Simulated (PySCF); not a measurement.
Isomers of C2H4N2. All species are isolated molecules in the gas phase. One relaxed conformer stands for each flexible species; it need not be the lowest. Strings in code marks are SMILES.

The vertical ionisation energy (Delta-SCF) from two functionals at the same geometries (r2SCAN-D4/def2-TZVP), both in PySCF: PBE-D3(BJ)/def2-TZVP and r2SCAN-D4/def2-TZVP. Delta-SCF ions had no search for a lower state. 

```json
[
 {"species": "`C=N/C=N/[H]` (C–N–C–N torsion 52°)", "PBE-D3(BJ)/def2-TZVP (eV)": "9.78"},
 {"species": "`N(C)=C=N`", "PBE-D3(BJ)/def2-TZVP (eV)": "9.85"},
 {"species": "`CNC#N`", "PBE-D3(BJ)/def2-TZVP (eV)": "9.74"},
 {"species": "`C(=N)=CN`", "PBE-D3(BJ)/def2-TZVP (eV)": "7.94"}
]
```

### Question
What does r2SCAN-D4/def2-TZVP give for each?

### Answer

- `C=N/C=N/[H]` (C–N–C–N torsion 52°): 9.86
- `N(C)=C=N`: 9.85
- `CNC#N`: 9.76
- `C(=N)=CN`: 7.98
Over these rows, drawn at random from the members with no instability flagged (it was tested for open shells, ions and some series alone), PBE minus r2SCAN-D4: mean -0.04 eV, from -0.08 eV to -0.01 eV.
